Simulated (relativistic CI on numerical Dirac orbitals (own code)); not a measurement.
Hyperfine structure of Pa LX, mass number 231

Method of calculation: Dirac-Coulomb-Breit CI, orbitals from a KLI potential per configuration, a model potential for QED, unscaled Slater integrals (own radial code, finite nucleus).

CI space (outside the closed core [Ar] 3d10): 4s²4p², 4s4p³, 4s²4p4d, 4p⁴, 4s²4d², 4s²4p4f, 4s4p²4d, 4s²4f², 4s4p²4f, 4p²4d², 4s²4d4f, 4p³4d, 4s4p4d², 4p²4f², 4p³4f, 4s4p4d4f. Levels of other configurations are missing.

Nuclear spin I = 3/2, μ = 1.99 μN, Q = -1.72 b (tables of Stone and Pyykkö). The electronic factors are computed for point nuclear moments, without core polarisation or the Bohr-Weisskopf and QED corrections.

| Level | E (Ry) | A (GHz) | B (GHz) |
| --- | --- | --- | --- |
| 4s²4p² ³P1 | 21.1101 | -385.5 | -255 |
| 4s²4p² ¹D2 | 21.5362 | 754.5 | -479 |
| 4s²4p4d ³F°2 | 36.8826 | 688.5 | -106 |
| 4s²4p4d ³F°3 | 42.4054 | 445.2 | -71.3 |
| 4s²4p² ³P2 | 42.9773 | 187.6 | -30.2 |

Levels with J = 0, under 50 % of one LS term, or S terms without an open s electron are left out. Small factors come from cancelling terms and can be off by tens of per cent or more.

At this charge energies of transitions that change n are usually good to better than 1 %, and those within a shell (Δn = 0) to a few per cent.

Q: Give the hyperfine levels of 4s²4p² ³P1 relative to its centre of gravity.

A: With K = F(F + 1) − I(I + 1) − J(J + 1), E = AK/2 + B[¾K(K + 1) − I(I + 1)J(J + 1)]/[2I(2I − 1)J(2J − 1)]: F = 1/2: 645.1, F = 3/2: 640.5, F = 5/2: -642.1 GHz.

LS names give the leading component of a level, which can be under half, so a name can repeat, a term be missing and a line seem to break the LS rules.

Time and hardware: the calculation behind this took 1.8 s of wall time on one thread (processor not recorded).
